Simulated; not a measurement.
Fm+, 99 electrons, occupied as [Rn] 5f12 6d0.5 7s0.5 (fractional occupations, a model configuration).

Calculated with a radial shooting solver on a logarithmic mesh with Libxc functionals: Dirac Kohn-Sham, LDA (Slater exchange, Perdew-Wang correlation), spin-unpolarised, spherical densities, finite nucleus; open shells fill j = l - 1/2 first; Fermi nuclear charge, rms radius 5.89 fm (estimated from 0.836 A^(1/3) + 0.57 fm).

Energy parts (eV):
total: -948698.83
kinetic: 1220456.32
electron-nucleus: -2503674.86
Hartree: 349316.42
exchange-correlation: -14796.71

Orbitals (lengths in bohr, moments of r in powers of bohr):
orbital  occ.  eigenvalue (eV)      <r^2>       <r^4>
1s1/2       2        -142041.7  0.0002054   1.245e-07
2s1/2       2        -27414.04   0.002980  0.00001612
2p1/2       2        -26562.38   0.002006   8.915e-06
2p3/2       4        -20722.31   0.003161  0.00001969
3s1/2       2        -7101.972    0.01937   0.0005724
3p1/2       2        -6701.484    0.01720   0.0004755
3p3/2       4        -5326.901    0.02322   0.0008444
3d3/2       4        -4692.219    0.01723   0.0005223
3d5/2       6        -4427.853    0.01880   0.0006116
4s1/2       2        -1895.831    0.08830     0.01116
4p1/2       2        -1708.615    0.08696     0.01108
4p3/2       4        -1335.224     0.1127     0.01844
4d3/2       4        -1038.240     0.1097     0.01840
4d5/2       6        -971.9249     0.1175     0.02104
4f5/2       6        -580.1497     0.1062     0.01956
4f7/2       8        -561.7263     0.1098     0.02083
5s1/2       2        -439.6919     0.3601      0.1812
5p1/2       2        -361.9595     0.3831      0.2085
5p3/2       4        -264.6507     0.4980      0.3534
5d3/2       4        -150.6277     0.6023      0.5456
5d5/2       6        -136.2519     0.6500      0.6375
5f5/2       6         -12.3138      1.517       5.530
5f7/2       6         -10.3546      1.674       7.148
6s1/2       2         -65.9435      1.768       4.540
6p1/2       2         -42.8893      2.221       7.480
6p3/2       4         -28.2320      3.256       16.47
6d3/2     0.5          -6.5796      10.26       200.8
6d5/2       0          -5.9840      11.85       265.9
7s1/2     0.5          -9.5888      13.67       282.2

The highest occupied level is 6d3/2 at -6.580 eV. The electron density at the nucleus is 1.212e+07 e/bohr^3.

Timing: the calculation behind this took 0.21 s of wall time on one thread (processor not recorded).
